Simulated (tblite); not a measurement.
C6H12FGeN.
Atom-mapped SMILES: `[CH3:1][CH:2]([CH3:3])[GeH2:4][CH2:5][C@H:6]([F:7])[C:8]#[N:9]` (hydrogens: H10, H11, H12 on C1; H13 on C2; H14, H15, H16 on C3; H17, H18 on Ge4; H19, H20 on C5; H21 on C6)

Computed with GFN2-xTB (tblite), gas phase: L-BFGS steps from a force-field or distance-geometry start until the largest atomic force falls under 0.01 eV/Å.

Geometry at step 3:
```
atom  x, y, z in Å
C1     -1.5843    1.2276    0.2172
C2     -1.2766   -0.0454   -0.5663
C3     -2.5394   -0.8606   -0.8357
Ge4     0.0144   -1.1831    0.4262
C5      1.6740   -0.1441    0.7949
C6      2.3083    0.3427   -0.5018
F7      2.6339   -0.7445   -1.3013
C8      3.5072    1.1153   -0.2391
N9      4.4478    1.7239   -0.0099
H10    -2.0051    0.9795    1.1918
H11    -2.2991    1.8355   -0.3315
H12    -0.6750    1.8115    0.3675
H13    -0.8172    0.2289   -1.5275
H14    -2.2884   -1.7565   -1.4037
H15    -3.2457   -0.2648   -1.4062
H16    -3.0003   -1.1563    0.1071
H17    -0.5987   -1.5717    1.7598
H18     0.3525   -2.4040   -0.3861
H19     1.4219    0.7117    1.4203
H20     2.3640   -0.7898    1.3331
H21     1.5970    0.9610   -1.0782
```

**Question.** Give the atomic forces at this geometry.

**Answer.** 
```csv
atom,Fx (eV/Å),Fy (eV/Å),Fz (eV/Å)
C1,0.049,-0.120,-0.135
C2,0.050,-0.077,0.000
C3,0.147,0.179,-0.020
Ge4,0.062,-0.017,-0.034
C5,-0.149,-0.121,-0.074
C6,-0.059,-0.029,0.064
F7,-0.224,0.078,0.121
C8,0.195,0.124,0.018
N9,-0.159,-0.090,-0.003
H10,0.001,0.036,-0.057
H11,-0.057,0.092,0.051
H12,-0.072,0.031,0.022
H13,-0.172,-0.012,0.083
H14,-0.083,0.023,0.034
H15,-0.151,-0.034,-0.042
H16,-0.006,0.004,-0.102
H17,0.163,-0.067,-0.161
H18,-0.011,-0.043,0.147
H19,0.156,0.010,0.025
H20,0.187,0.135,0.046
H21,0.133,-0.101,0.015
```

The largest, 0.27 eV/Å, acts on F7; the rms over all components is 0.098 eV/Å. The forces sum to zero within rounding, as they must for an isolated molecule in no field.

**Question.** Give the force on F7 in Eh/bohr and in nN.

**Answer.** 0.266 eV/Å ÷ 51.422 = 0.00518 Eh/bohr, and 0.266 eV/Å × 1.602 = 0.43 nN.

**Question.** How far is this geometry from the end of the optimisation?

**Answer.** 0.070 eV above it, and 0.254 Å rms away after alignment. The bonds farthest from their final lengths, with half the difference of the two atoms' forces along the bond (positive lengthens):

```
   bond  now (Å)  final (Å)  force along bond (eV/Å)
 C2–Ge4    1.986      2.001                    -0.02
Ge4–H17    1.518      1.509                    -0.07
 Ge4–C5    1.992      1.999                    -0.12
 C6–H21    1.105      1.099                    -0.07
 C2–H13    1.100      1.095                    -0.07
  C5–C6    1.523      1.520                    -0.03
```

The angle farthest from its final value is H17–Ge4–H18, 110.9° against 106.9°.

The cost below is that of the whole relaxation. The run took 1.2 s on one thread of an Arm Neoverse N1, no GPU (shared host).
